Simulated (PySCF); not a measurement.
Several species in one continuum solvent.

Level: wB97X-D/def2-SVPD in PySCF, non-relativistic, each on one gas-phase PBE0-D3(BJ)/def2-SVP geometry that isn't relaxed in the solvent. The solvent is an IEF-PCM continuum (van der Waals radii × 1.2). The model holds no explicit solvent molecules, cavitation or dispersion.

Question: Order them by E(solvent) − E(gas) in chloroform (ε = 4.711), most negative first (kcal/mol).
A. `[NH2:1][CH:2]1[CH2:3][CH2:4][CH2:5][CH2:6][CH2:7]1` with H–N1–C2–C3 64° and 180°, N1–C2–C3–C4 179°, C2–C3–C4–C5 55°, C3–C4–C5–C6 -55°, C4–C5–C6–C7 55°
B. `[SiH3:1][S:2][C@H:3]1[CH2:4][CH2:5][SiH2:6]1` with Si1–S2–C3–C4 -79°, S2–C3–C4–C5 159°, C3–C4–C5–Si6 -25°, C4–C5–Si6–C3 20°, S2–C3–Si6–C5 -146°
C. `[CH3:1][CH2:2][C@H:3]([CH3:4])[N:5]1[CH2:6][CH2:7]1` with C1–C2–C3–C4 -63°, C2–C3–N5–C6 -83°
D. `[CH3:1][C:2]1([CH3:3])[CH2:4][CH2:5][CH2:6][NH:7]1` with C1–C2–C4–C5 -106°, C2–C4–C5–C6 -33°, C4–C5–C6–N7 42°, C5–C6–N7–C2 -37° (2,2-dimethylpyrrolidine)

Answer: A (-2.9), C (-2.2), D (-2.0), B (-1.8).

```json
{"SMILES": "NC1CCCCC1", "charge": "0", "ΔE (kcal/mol)": "-2.9", "polarisation term (kcal/mol)": "-3.3", "HOMO shift (eV)": "-0.05", "dipole gas (D)": "1.35", "dipole solvent (D)": "1.73", "atoms": "20", "lowest singlet, gas (eV)": "6.67", "lowest singlet, solvent (eV)": "6.87"}
{"SMILES": "CC[C@H](C)N1CC1", "charge": "0", "ΔE (kcal/mol)": "-2.2", "polarisation term (kcal/mol)": "-2.5", "HOMO shift (eV)": "-0.06", "dipole gas (D)": "1.08", "dipole solvent (D)": "1.50", "atoms": "20", "lowest singlet, gas (eV)": "7.14", "lowest singlet, solvent (eV)": "7.30"}
{"SMILES": "CC1(C)CCCN1", "charge": "0", "ΔE (kcal/mol)": "-2.0", "polarisation term (kcal/mol)": "-2.2", "HOMO shift (eV)": "-0.02", "dipole gas (D)": "0.99", "dipole solvent (D)": "1.31", "atoms": "20", "lowest singlet, gas (eV)": "6.17", "lowest singlet, solvent (eV)": "6.32"}
{"SMILES": "[SiH3]S[C@H]1CC[SiH2]1", "charge": "0", "ΔE (kcal/mol)": "-1.8", "polarisation term (kcal/mol)": "-2.0", "HOMO shift (eV)": "-0.06", "dipole gas (D)": "1.95", "dipole solvent (D)": "2.46", "atoms": "16", "lowest singlet, gas (eV)": "5.51", "lowest singlet, solvent (eV)": "5.58"}
```

The polarisation term is half the interaction of the solute with the induced surface charges. Singlets are vertical TDDFT energies (frozen core, non-equilibrium response), the lowest in each medium.

wB97X-D is run here without its empirical dispersion term; that term would change no orbital, density or response property at a fixed geometry.

Time and hardware: 8 timed runs behind this (TDDFT wB97X-D/def2-SVPD; inputs of 16 to 20 atoms) needed 37 s to 1.9 min of wall time each (median 63 s), on one thread of Arm Neoverse V1 (where recorded). Some hosts were shared with other jobs.
